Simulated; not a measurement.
Reactions of C$_{5}$H$_{8}$O (`CC(=O)C1CC1`).

Gas-phase electronic energies from the program, PBE0-D4/def2-TZVP geometries. CBS: MP2 limit from def2 TZ/QZ plus the TZ coupled-cluster correction, frozen cores. This one scheme is used for every species, atoms too. Functionals use def2-TZVPP. No spin–orbit coupling; open shells (•) take unrestricted orbitals. Spin–orbit coupling would lower the free atoms: a little for C, O. Each species was taken in one conformer, which may not be the lowest.

```tsv
reaction	B2PLYP (eV)
`CC(=O)C1CC1` → `C=CCC1CO1`	1.22
`CC(=O)C1CC1` + CH₄ → `CC1CC1` + `CC=O`	0.52
`CC(=O)C1CC1` → `C=C1OC1(C)C`	1.00
`CC(=O)C1CC1` → `C=C(C=O)CC`	-0.08
`CC(=O)C1CC1` + CH₃OH → `COC(=O)C1CC1` + CH₄	-0.65
`CC(=O)C1CC1` → 5 C• + 8 H• + O•	61.00
`CC(=O)C1CC1` → `C=C(C)C(C)=O`	-0.30
`CC(=O)C1CC1` + NH₃ → `NC1CC1` + `CC=O`	0.72
`CC(=O)C1CC1` → `CC1C=COC1`	0.18
`CC(=O)C1CC1` → `C[C]=O`• + `[CH]1CC1`•	4.11
```

Problem. Give the CCSD(T)/CBS values in the same order. (Estimate.)

Solution. The program gave: 1.14, 0.53, 0.99, -0.07, -0.59, 61.41, -0.30, 0.78, 0.07, 4.35 eV.

Largest T1 diagnostic: 0.019, for `C[C]=O`•.

Wall times of runs on species here: PBE0-D4/def2-TZVP vibrational analysis (11 runs), 1.7 s to 4.7 min each. They ran on 2 to 4 threads of various AMD EPYC, Arm Neoverse and Intel Xeon processors (where recorded), plus one NVIDIA H100 GPU for one of the runs. Some shared hosts and GPUs; development build.
